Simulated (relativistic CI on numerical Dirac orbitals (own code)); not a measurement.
## Line list: Forbidden lines, Ra⁸⁰⁺

Computed by Dirac-Coulomb-Breit CI, orbitals from a KLI potential per configuration, model QED (radiative potential, 1s self-energy scaled to tabulated hydrogen-like ionisation energies), unscaled Slater integrals (own radial code, finite nucleus).

Configurations in the expansion (outside the closed core 1s2): 2s²2p⁴, 2s2p⁵, 2p⁶, 2s²2p³3s, 2p⁵3s, 2s²2p³3p, 2p⁵3p, 2s²2p³3d, 2p⁵3d, 2s2p⁴3s, 2s2p⁴3p, 2s2p⁴3d, 2s²2p³4s, 2s²2p³4p, 2s²2p³4d, 2s²2p³4f. Levels of other configurations are missing.

```
λ vac (nm)           Lower              Upper  Type   A (s⁻¹)        gf  Branching (%)
   0.07503  2s²2p⁴ ³P2 [1]  2s²2p³3p ¹D2 [58]    E2  1.85e+12  7.81e-04           10.0
   0.07531  2s²2p⁴ ³P2 [1]  2s²2p³3p ³D3 [56]    E2  2.23e+12  1.33e-03           17.3
   0.07532  2s²2p⁴ ³P2 [1]  2s²2p³3p ³F4 [55]    E2  3.95e+12  3.02e-03           27.6
   0.07533  2s²2p⁴ ³P2 [1]  2s²2p³3p ¹P1 [54]    E2  2.53e+12  6.46e-04           17.2
   0.07540  2s²2p⁴ ³P2 [1]  2s²2p³3p ³P2 [53]    E2  1.55e+12  6.61e-04           11.2
   0.07541  2s²2p⁴ ³P2 [1]  2s²2p³3p ⁵P3 [51]    E2  1.65e+12  9.88e-04           13.1
   0.09286  2s²2p⁴ ³P2 [1]  2s²2p³3p ³P0 [18]    E2  7.82e+12  1.01e-03           40.9
   0.09301  2s²2p⁴ ¹D2 [4]  2s²2p³3p ¹D2 [58]    E2  3.89e+12  2.52e-03           21.1
   0.09309  2s²2p⁴ ¹D2 [4]  2s²2p³3p ³P1 [57]    E2  2.82e+12  1.10e-03           15.9
   0.09336  2s²2p⁴ ³P2 [1]  2s²2p³3p ³P1 [16]    E2  3.06e+12  1.20e-03           25.7
   0.09337  2s²2p⁴ ³P2 [1]  2s²2p³3p ³D3 [15]    E2  3.05e+12  2.79e-03           25.4
   0.09344  2s²2p⁴ ¹D2 [4]  2s²2p³3p ³F4 [55]    E2  1.50e+12  1.77e-03           10.5
   0.09345  2s²2p⁴ ³P1 [3]  2s²2p³3p ³P2 [53]    E2  1.35e+12  8.83e-04            9.8
   0.09366  2s²2p⁴ ¹S0 [2]  2s²2p³3p ³P2 [17]    E2  1.56e+12  1.02e-03           13.5
   0.09991  2s²2p⁴ ¹D2 [4]  2s²2p³3p ³P2 [36]    E2  2.57e+12  1.92e-03           33.7
   0.10026  2s²2p⁴ ³P2 [1]  2s²2p³3p ³D2 [14]    E2  5.25e+12  3.96e-03           75.7
   0.10026  2s²2p⁴ ³P2 [1]  2s²2p³3p ³P1 [13]    E2  3.80e+12  1.72e-03           88.3
   0.10037  2s²2p⁴ ³P1 [3]  2s²2p³3p ³F2 [34]    E2  3.46e+12  2.61e-03           83.5
   0.10039  2s²2p⁴ ¹D2 [4]  2s²2p³3p ³F3 [35]    E2  4.47e+12  4.73e-03           80.6
   0.10091  2s²2p⁴ ¹S0 [2]  2s²2p³3p ³D2 [14]    E2  1.45e+12  1.11e-03           20.9
```

Terms are leading LS components. Brackets give the number of a level in order of energy, since labels repeat. The list gives strong lines, with weight on those to low levels, among the lowest 200 of 342 levels, so that lines to higher ones, which can be the strongest, are missing. Levels whose partners in the same complex of configurations lie outside the list can be far off, and so can their lines. Rates are taken at the computed energies, electric ones in the length gauge.

At this charge energies of transitions that change n are usually good to better than 1 %, and those within a shell (Δn = 0) to a few per cent.

LS names give the leading component of a level, which can be under half, so a name can repeat, a term be missing and a line seem to break the LS rules.

Run time: the calculation behind this took 1 s of wall time on one thread (processor not recorded).
